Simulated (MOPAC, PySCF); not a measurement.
C₆H₁₈InN₃, SMILES `[In]([N](C)C)([N](C)C)[N](C)C`, neutral singlet in the gas phase. 

Cartesian coordinates (Å):
SMILES: C[N]([In]([N](C)C)[N](C)C)C
```xyz
28

C      0.2476     2.9960    -0.5948
N     -0.5620     1.9477    -0.0313
C     -1.8170     2.4155     0.4963
In     0.0004     0.0006     0.0001
N     -1.3981    -1.4548     0.1878
C     -2.7838    -1.2685    -0.1537
C     -1.0993    -2.7808     0.6620
N      1.9616    -0.4917    -0.1420
C      2.4226    -1.7848    -0.5746
C      3.0300     0.4225     0.1659
H     -0.2695     3.5215    -1.4251
H      1.1906     2.6011    -1.0013
H      0.5106     3.7731     0.1536
H     -1.6752     3.1748     1.2938
H     -2.4001     1.5923     0.9354
H     -2.4512     2.8910    -0.2815
H     -3.4569    -1.4330     0.7140
H     -2.9728    -0.2503    -0.5255
H     -3.1159    -1.9710    -0.9467
H     -1.3228    -3.5608    -0.0962
H     -1.6899    -3.0418     1.5651
H     -0.0374    -2.8814     0.9315
H      3.0354    -2.2937     0.1991
H      3.0561    -1.7188    -1.4841
H      1.5812    -2.4515    -0.8158
H      3.6822     0.6207    -0.7109
H      2.6421     1.3926     0.5107
H      3.6915     0.0334     0.9682
```
Charge 0, spin multiplicity 1.

All levels are single points at this geometry (CAM-B3LYP-D3(BJ)/def2-SVP); Pople sets use spherical d functions. Orbital energies aren't observables, and empty levels follow the basis.

M06-2X/6-31G* (LANL2DZ on In) in PySCF gives HOMO (eV) = -6.69.

Q: Estimate the HOMO (eV) from each of these levels: CAM-B3LYP-D3(BJ)/def2-TZVP in PySCF; TPSSh-D3(BJ)/def2-TZVP in PySCF; B3LYP/LANL2DZ in PySCF; BP86/6-31G* (LANL2DZ on In) in PySCF; PM7 in MOPAC.

A: 
| level | HOMO (eV) |
|---|---|
| CAM-B3LYP-D3(BJ)/def2-TZVP in PySCF | -6.97 |
| TPSSh-D3(BJ)/def2-TZVP in PySCF | -4.93 |
| B3LYP/LANL2DZ in PySCF | -5.05 |
| BP86/6-31G* (LANL2DZ on In) in PySCF | -4.18 |
| PM7 in MOPAC | -7.26 |
